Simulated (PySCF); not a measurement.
C3H11Si3, charge +1, singlet, at a GFN2-xTB geometry (a state made from the parent by changing its charge); HF/STO-3G (PySCF).

Here is a job for PySCF.
```python
from pyscf import gto, scf

mol = gto.Mole()
mol.atom = '''
    C     1.62216522   -0.45922490   -0.84338670
    Si    0.38337537   -1.73916323   -0.31350314
    C    -1.39476091   -1.20510418   -0.39493616
    Si   -1.70957620    0.42269355    0.65805185
    C    -0.40501302    1.68179612    0.07252196
    Si    1.43455159    1.20002109    0.19069345
    H     1.48411146   -0.19569501   -1.89219992
    H     2.65054294   -0.80756342   -0.74599574
    H     0.78599762   -2.98280475    0.32664587
    H    -1.68606132   -0.97946169   -1.42097005
    H    -2.07939048   -1.97695212   -0.04291549
    H    -1.48520936    0.03871938    2.05370406
    H    -3.08123531    0.84201252    0.38307377
    H    -0.62797222    1.96414769   -0.95780627
    H    -0.54359001    2.59192526    0.65401293
    H     1.80297095    0.85166124    1.56493299
    H     2.32857740    2.17948881   -0.42106704
'''
mol.basis = 'sto-3g'
mol.charge = 1
mol.verbose = 4
mol.build()

mf = scf.RHF(mol)
mf.kernel()
mf.analyze()
```

It wrote (shortened):

```
PySCF version 2.14.0

[INPUT] verbose = 4
[INPUT] num. atoms = 17
[INPUT] num. electrons = 70
[INPUT] charge = 1
[INPUT] spin (= nelec alpha-beta = 2S) = 0
[INPUT] symmetry False subgroup None
[INPUT] Mole.unit = angstrom
[INPUT] Symbol           X                Y                Z      unit          X                Y                Z       unit  Magmom
[...]
nuclear repulsion = 432.201556883502
number of shells = 35
number of NR pGTOs = 159
number of NR cGTOs = 53
basis = sto-3g
ecp = {}

******** <class 'pyscf.scf.hf.RHF'> ********
method = RHF
initial guess = minao
damping factor = 0
level_shift factor = 0
DIIS = <class 'pyscf.scf.diis.CDIIS'>
diis_start_cycle = 1
diis_space = 8
diis_damp = 0
SCF conv_tol = 1e-09
SCF conv_tol_grad = None
SCF max_cycles = 50
direct_scf = True
direct_scf_tol = 1e-13
Set gradient conv threshold to 3.16228e-05
Initial guess from minao.
init E= -975.43880008077
[...]
cycle= 1 E= -975.303191587867  delta_E= 0.136  |g|= 0.29  |ddm|= 4.65
[...]
cycle= 2 E= -975.343801506547  delta_E= -0.0406  |g|= 0.0742  |ddm|=  0.6
[...]
cycle= 3 E= -975.346685010665  delta_E= -0.00288  |g|= 0.0248  |ddm|= 0.153
[...]
cycle= 4 E= -975.34701291227  delta_E= -0.000328  |g|= 0.00468  |ddm|= 0.054
[...]
cycle= 5 E= -975.347034256595  delta_E= -2.13e-05  |g|= 0.00164  |ddm|= 0.0125
[...]
cycle= 6 E= -975.347037624639  delta_E= -3.37e-06  |g|= 0.000228  |ddm|= 0.00656
[...]
cycle= 7 E= -975.347037685523  delta_E= -6.09e-08  |g|= 5.46e-05  |ddm|= 0.000852
[...]
cycle= 8 E= -975.347037688371  delta_E= -2.85e-09  |g|= 1.95e-05  |ddm|= 0.000156
[...]
cycle= 9 E= -975.347037688803  delta_E= -4.31e-10  |g|= 5.6e-06  |ddm|= 6.01e-05
[...]
Extra cycle  E= -975.347037688839  delta_E= -3.68e-11  |g|= 2.71e-06  |ddm|= 1.28e-05
converged SCF energy = -975.347037688839
**** SCF Summaries ****
Total Energy =                        -975.347037688839350
Nuclear Repulsion Energy =             432.201556883501894
One-electron Energy =                -2201.458819198842775
Two-electron Energy =                  793.910224626501417
Two-electron Coulomb Energy =          874.529044659701071
DFT Exchange-Correlation Energy =      -80.618820033199654
HOMO-LUMO gap [eV] =                    12.529514529416087
**** MO energy ****
[...]
 ** Mulliken pop on meta-lowdin orthogonal AOs  **
 ** Mulliken pop  **
 ** Mulliken atomic charges  **
charge of    0C =     -0.34993
charge of    1Si =      0.91779
charge of    2C =     -0.34993
charge of    3Si =      0.66452
charge of    4C =     -0.36017
charge of    5Si =      0.66452
charge of    6H =      0.06311
charge of    7H =      0.05782
charge of    8H =     -0.04925
charge of    9H =      0.06311
charge of   10H =      0.05782
charge of   11H =     -0.12943
charge of   12H =     -0.10154
charge of   13H =      0.03716
charge of   14H =      0.04537
charge of   15H =     -0.12943
charge of   16H =     -0.10154

WARN: System has nonzero charge 1; the dipole moment is origin-dependent.
Location of origin: [0. 0. 0.]

Dipole moment(X, Y, Z, Debye):  0.93238, -4.40212, -1.04922
```
